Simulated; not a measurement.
An input meant for the cluster Au2Cl2⁺ (charge 1, doublet).

```yaml
crystal:
  periodic: [false, false, false]
  atoms:
    - {symbol: Au, position_ang: [2.821958, -0.407264, 0.088115]}
    - {symbol: Au, position_ang: [-0.945441, 0.160006, -0.061952]}
    - {symbol: Cl, position_ang: [0.759481, -0.876652, 1.123500]}
    - {symbol: Cl, position_ang: [-2.635998, 1.123910, -1.149662]}
basis:
  gaussian: {orbitals: def2-SVPD}
total_charge: 1
magnetization: {spin_polarized: true, initial_magnetization: 5}
hamiltonian: {xc: {name: r2SCAN50}}
scf: {omitted_lower_state_checks: [starts]}
```

```sh
$ dft run in.yaml --threads 4 --pin off --events-out ev --progress --plain --max-ram 3916MiB
```

Output, abridged:

```
Functional definition: r2SCAN50
1144 factors; integrals over basis functions are off by at most 2.6e-4 eV
mean field evaluation 1: about -32396.1587 eV, gradient 3.3e1 eV
mean field evaluation 2: about -32360.7578 eV, gradient 8.1e1 eV
mean field evaluation 4: about -32402.0876 eV, gradient 5.1e0 eV
mean field evaluation 8: about -32402.7799 eV, gradient 1.7e0 eV
mean field evaluation 16: about -32403.3543 eV, gradient 5.1e-1 eV
mean field evaluation 32: about -32404.2711 eV, gradient 1.0e-2 eV
mean field -32404.27114278 eV, -1190.8350000932 hartree, gradient 8.5e-6 eV, S^2 8.767362; 0 other end points of the search recorded, 0 dependent functions left out
reference -32404.27116116 eV, -1190.8350007688 hartree; 38, 33 occupied and 86, 91 virtual orbitals, 1144 factors
Total energy: -32404.27116116 eV, -1190.8350007688 hartree
Checks for a lower state left out: starts
```

(1) What is wrong with this run?

Answers

(1) The spin is set far too high (5 unpaired electrons typed, 1 in the doublet as meant). Self-consistency was reached. The result belongs to that input, not to the species as meant.

The calculation behind this (4 atoms in its input) needed 28 s on 4 threads of Arm Neoverse V2. The host was shared, and the program was a development build.
